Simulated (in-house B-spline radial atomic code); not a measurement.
# wB97X excitations of At5+

Method: wB97X. Computed with a B-spline radial code for spherical atoms: linear response of the closed shell [Xe] 4f14 5d10 6s2 with the functional's adiabatic kernel; scalar-relativistic (spin-free one-electron X2C), finite nucleus, no spin-orbit coupling, no double excitations, S, P, D and F terms only; shells from n = 4 respond. Only terms of natural parity with L up to 3 were computed.

Spin-orbit coupling is strong here, so these LS terms don't match observed levels.

Command:
```bash
python run_td.py task.json out
```
Settings (radii: box in bohr, nucleus in fm):
```
Z                        85
electrons                80
configuration            [Xe] 4f14 5d10 6s2
hamiltonian              x2c
method                   wb97x
box_radius               16.35
rms_radius               5.53912
intervals                70
```

Time taken, with all properties: 4.5 s on 1 thread of Intel(R) Xeon(R) Platinum 8559C (Emerald Rapids) (shared host).

The lowest states, in the order of their Tamm-Dancoff energies; the method's threshold (minus the highest occupied level) is 72.37 eV. Labels give the largest channel, * marks a mixed state, and oscillator strengths are full-response dipole values. Semilocal kernels can invert the small singlet-triplet splittings of Rydberg terms. Energies in eV:

```json
{"state": "6s → 6p 3P", "full response": "15.320", "Tamm-Dancoff": "15.381", "oscillator strength": "-"}
{"state": "6s → 6p 1P", "full response": "17.992", "Tamm-Dancoff": "18.466", "oscillator strength": "1.68"}
{"state": "6s → 6d 1D", "full response": "34.73", "Tamm-Dancoff": "34.78", "oscillator strength": "-"}
{"state": "6s → 6d 3D", "full response": "34.78", "Tamm-Dancoff": "34.79", "oscillator strength": "-"}
{"state": "6s → 5f 3F", "full response": "35.37", "Tamm-Dancoff": "35.40", "oscillator strength": "-"}
{"state": "6s → 5f 1F", "full response": "?", "Tamm-Dancoff": "?", "oscillator strength": "-"}
{"state": "6s → 7s 3S", "full response": "36.88", "Tamm-Dancoff": "36.90", "oscillator strength": "-"}
{"state": "6s → 7s 1S", "full response": "?", "Tamm-Dancoff": "?", "oscillator strength": "-"}
{"state": "5d → 6p 3P", "full response": "41.04", "Tamm-Dancoff": "41.08", "oscillator strength": "-"}
{"state": "5d → 6p 3F", "full response": "41.32", "Tamm-Dancoff": "41.35", "oscillator strength": "-"}
{"state": "5d → 6p 1F", "full response": "41.80", "Tamm-Dancoff": "41.80", "oscillator strength": "-"}
{"state": "6s → 7p 3P", "full response": "42.27", "Tamm-Dancoff": "42.28", "oscillator strength": "-"}
```

Where does 6s → 7s 1S lie?

At 37.56 eV in full response, 37.60 eV in Tamm-Dancoff.

Where does 6s → 5f 1F lie?

At 35.97 eV in full response, 36.00 eV in Tamm-Dancoff.

How large is the singlet-triplet splitting of 6s → 6p (P terms) in Tamm-Dancoff?

3.08 eV, from the unrounded values.

What polarisabilities and dispersion coefficient does the method give?

Dipole 6.02 bohr³, quadrupole 11.19 bohr⁵, C6 29.94 hartree·bohr⁶ for two such species.
